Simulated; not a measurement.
Reactions of C$_{2}$H$_{5}$NSe (`C[Se]C=N`).

Gas-phase electronic energies from the program, PBE0-D4/def2-TZVP geometries. CCSD(T)/CBS is the MP2 limit (def2-TZVPP, def2-QZVPP) plus CCSD(T) − MP2 in def2-TZVPP, frozen cores. This one scheme is used for every species. DFT in def2-TZVPP. B3LYP here is the variant with VWN-RPA as its local correlation; programs differ in this. Triplets are unrestricted, without spin–orbit coupling. For Ge, Se outer-core shells are correlated without core-valence functions, which leaves a few kJ/mol of doubt a bond. Scalar relativity is left out up to krypton. One conformer a species, not always the lowest.

| reaction | CCSD(T)/CBS(def2) (kcal/mol) |
| --- | --- |
| `C[Se]C=N` → `[CH2]` (triplet) + `N=C[SeH]` | 104.5 |
| `C[Se]C=N` + ethane → `CC[Se]C=N` + CH₄ | -4.4 |
| `C[Se]C=N` + `S=CCCS` → `C[Se]CC=S` + `N=CCS` | ? |
| `C[Se]C=N` + H₂ → `C[SeH]` + `C=N` | ? |
| `C[Se]C=N` + ethylene → `C=C[Se]C=N` + CH₄ | -3.5 |
| `C[Se]C=N` → `CNC=[Se]` | ? |
| `C[Se]C=N` + `FBF` → `C[Se]B(F)F` + `C=N` | -17.3 |
| `C[Se]C=N` + `[OH][GeH]([F])[SH]` → `C[O][GeH]([F])[SH]` + `N=C[SeH]` | 13.8 |
| `C[Se]C=N` + H₂ → `N=C[SeH]` + CH₄ | -15.7 |
| `C[Se]C=N` + `C=NC` → `C/N=C\[Se]C` + `C=N` | -1.7 |

Question: Fill in the missing values. (Estimate.)

Answer: the program gave: `C[Se]C=N` + `S=CCCS` → `C[Se]CC=S` + `N=CCS`: -3.4 kcal/mol; `C[Se]C=N` + H₂ → `C[SeH]` + `C=N`: -8.8 kcal/mol; `C[Se]C=N` → `CNC=[Se]`: -9.5 kcal/mol.

Largest T1 diagnostic: 0.016, for `CNC=[Se]`.

Wall-clock times of runs on species here (2 to 12 atoms): PBE0-D4/def2-TZVPP single point (21 runs), 0.05 to 7 s each; PBE0-D4/def2-TZVP vibrational analysis (14 runs), 0.15 s to 2.4 min each. They ran on 2 to 4 threads of various AMD EPYC, Arm Neoverse and Intel Xeon processors (where recorded). Some hosts were shared with other jobs. The program was a development build.
